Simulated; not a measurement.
System: dichloro-bis(sulfanyl)silane, sum formula SiH$_{2}$S$_{2}$Cl$_{2}$, charge 0, multiplicity 1. SMILES: S[Si](S)(Cl)Cl

Atoms: S1, Si2, S3, Cl4, Cl5, H6, H7. Bonds: S1-Si2, S1-H6, Si2-S3, Si2-Cl4, Si2-Cl5, S3-H7.

Optimised bond lengths (Å) and angles (degrees) at several levels: HF/def2-TZVP with the program; r2SCAN/def2-TZVP with the program; wB97X-V/def2-TZVP with the program.

```csv
coordinate,HF/def2-TZVP,r2SCAN/def2-TZVP,wB97X-V/def2-TZVP
S1-Si2,2.117,2.113,2.108
S1-H6,1.331,1.347,1.343
Si2-S3,2.120,2.117,2.111
Si2-Cl4,2.045,2.050,2.043
Si2-Cl5,2.040,2.043,2.037
Si2-S1-H6,95.3,93.0,93.3
S1-Si2-S3,109.0,108.6,108.9
```
